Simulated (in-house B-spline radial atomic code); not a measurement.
## Es⁸⁺: [He] 2p6 3s2 3p6 3d10 4s2 4p6 4d10 4f14 5s2 5p6 5d10 5f7 6s2 6p6 (with a hole in an inner shell)

Method: Dirac-Hartree-Fock, average of configuration, Fermi nucleus of rms radius 5.85048 fm. Calculated with a radial B-spline atomic code at the basis-set limit.

Z_r = [3n² - l(l+1)]/(2<r>); Z_e = n√(-2ε); the last column is Slater's effective charge. Values are occupation-weighted means over j. An effective charge above Z reflects the relativistic contraction of the inner shells.

| shell | electrons | ε (eV) | <r> (bohr) | Z_r | Z_e | Slater |
| --- | --- | --- | --- | --- | --- | --- |
| 1s | 2 | -140610 | 0.0122 | 122.99 | 101.66 | 98.70 |
| 2p | 6 | -23129 | 0.04737 | 105.56 | 82.46 | 95.55 |
| 3s | 2 | -7441.7 | 0.1298 | 104.00 | 70.16 | 89.45 |
| 3p | 6 | -6155.6 | 0.134 | 93.25 | 63.81 | 89.45 |
| 3d | 10 | -4925.6 | 0.1236 | 84.96 | 57.08 | 79.85 |
| 4s | 2 | -2147.2 | 0.2789 | 86.05 | 50.25 | 73.25 |
| 4p | 6 | -1708.9 | 0.2991 | 76.90 | 44.83 | 73.25 |
| 4d | 10 | -1236.3 | 0.3096 | 67.83 | 38.13 | 61.85 |
| 4f | 14 | -780.99 | 0.2983 | 60.33 | 30.31 | 50.45 |
| 5s | 2 | -616.27 | 0.5663 | 66.21 | 33.65 | 43.35 |
| 5p | 6 | -468.05 | 0.6285 | 58.07 | 29.33 | 43.35 |
| 5d | 10 | -297.46 | 0.7176 | 48.08 | 23.38 | 29.85 |
| 6s | 2 | -190.6 | 1.168 | 46.25 | 22.46 | 17.30 |
| 6p | 6 | -144.21 | 1.344 | 39.44 | 19.53 | 17.30 |
| 5f | 7 | -144.13 | 0.8917 | 35.33 | 16.27 | 20.90 |

The least bound orbital is 6p3/2 at -136.6 eV, and it is also the most diffuse (<r> = 1.396 bohr).

Spin-orbit splittings of the orbital energies (j = l + 1/2 above j = l - 1/2 when positive): 2p 5662 eV, 3p 1366 eV, 3d 271.9 eV, 4p 378.2 eV, 4d 70.3 eV, 4f 20 eV, 5p 99.35 eV, 5d 16.12 eV, 6p 22.71 eV, 5f 2.864 eV.

For the 1s electron the small component carries 15.2 % of the norm, the zero-frequency Breit interaction raises the level by 625.8 eV, self-energy by 475.7 eV, and vacuum polarisation lowers it by 133 eV.

The run behind this took 0.95 s of wall time on one thread (processor not recorded).
